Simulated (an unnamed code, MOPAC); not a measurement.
C10H25N3Sn, SMILES `C=CC[CH2][Sn]([N](C)C)([N](C)C)[N](C)C`, neutral singlet in the gas phase. In the def2 sets core potentials replace the inner electrons of Sn.

Cartesian coordinates (Å):
```xyz
39

C      4.4473    -1.9680    -1.4662
C      3.2973    -2.2901    -0.8721
C      2.0319    -1.4935    -0.9483
C      1.5840    -0.9871     0.4249
Sn    -0.2675     0.1053     0.3256
N     -0.8308     0.7121     2.1852
C     -2.1924     1.0986     2.4302
C      0.1151     1.2105     3.1427
N     -1.6719    -1.0818    -0.5339
C     -2.8421    -0.5213    -1.1507
C     -1.7883    -2.4678    -0.1805
N     -0.3260     1.7435    -0.8902
C     -0.0139     1.6252    -2.2870
C     -0.1554     3.0605    -0.3452
H      4.5363    -1.0691    -2.0858
H      5.3406    -2.5892    -1.3603
H      3.2540    -3.1976    -0.2542
H      1.2325    -2.1178    -1.3874
H      2.1737    -0.6477    -1.6417
H      1.4374    -1.8210     1.1312
H      2.3498    -0.3296     0.8658
H     -2.3596     2.1972     2.3840
H     -2.8668     0.6316     1.6951
H     -2.5268     0.7660     3.4336
H      0.1722     2.3212     3.1778
H     -0.1375     0.8742     4.1687
H      1.1304     0.8398     2.9272
H     -2.6816     0.5458    -1.3697
H     -3.0760    -1.0292    -2.1085
H     -3.7516    -0.6031    -0.5163
H     -2.0053    -3.0943    -1.0695
H     -2.5954    -2.6693     0.5568
H     -0.8498    -2.8469     0.2564
H     -0.6384     2.3108    -2.8951
H     -0.2178     0.6035    -2.6466
H      1.0456     1.8627    -2.5306
H      0.8826     3.4504    -0.4353
H     -0.8145     3.7928    -0.8539
H     -0.4215     3.0720     0.7236
```
Charge 0, multiplicity 1.

All levels are single points at this geometry (PBE0-D3(BJ)/def2-SVP); Pople sets use spherical d functions. Orbital energies aren't observables, and empty levels follow the basis.

```tsv
level	HOMO (eV)	LUMO (eV)	gap (eV)	dipole (D)	vertical IE, Delta-SCF (eV)
CAM-B3LYP-D3(BJ)/def2-SVP in the unnamed code	-6.97	1.27	8.23	0.85	–
PBE-D3(BJ)/def2-SVP in the unnamed code	-4.31	-0.89	3.42	0.77	6.50
PBE0-D3(BJ)/def2-SVP in the unnamed code	-5.63	0.11	5.74	0.83	7.06
AM1 in MOPAC	-8.12	-0.10	8.02	1.27	–
PM3 in MOPAC	-8.46	-0.91	7.56	0.75	–
PM6 in MOPAC	-7.57	0.42	7.99	0.87	–
PM7 in MOPAC	-7.29	1.20	8.49	0.88	–
```

The unnamed code is an electronic-structure program.
